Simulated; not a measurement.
Values are calculated unless marked as measured or tabulated.
Species: Cn I. Configuration: [Rn] 5f12 6d10 7s1 7p3 (a chosen configuration; the ground configuration is not known). Level of theory: Dirac Kohn-Sham, BLYP, spin-unpolarised, spherical densities, finite nucleus; open shells are shared between the two j in proportion to 2j + 1; Fermi nuclear charge, rms radius 6.07 fm (estimated from 0.836 A^(1/3) + 0.57 fm) (a radial shooting solver on a logarithmic mesh with Libxc functionals).

X-ray form factor f0, the Fourier transform of the density (f0(0) = 112):

| sin(theta)/lambda (1/angstrom) | f0 (electrons) |
|---|---|
| 0.05 | 110.254 |
| 0.1 | 106.032 |
| 0.15 | 100.843 |
| 0.2 | 95.446 |
| 0.25 | 90.155 |
| 0.3 | 85.131 |
| 0.4 | 76.167 |
| 0.5 | 68.657 |
| 0.6 | 62.353 |
| 0.8 | 52.361 |
| 1 | 44.850 |
| 1.25 | 37.920 |
| 1.5 | 32.765 |
| 2 | 24.991 |

Timing: the calculation behind this took 0.17 s on one thread (processor not recorded).
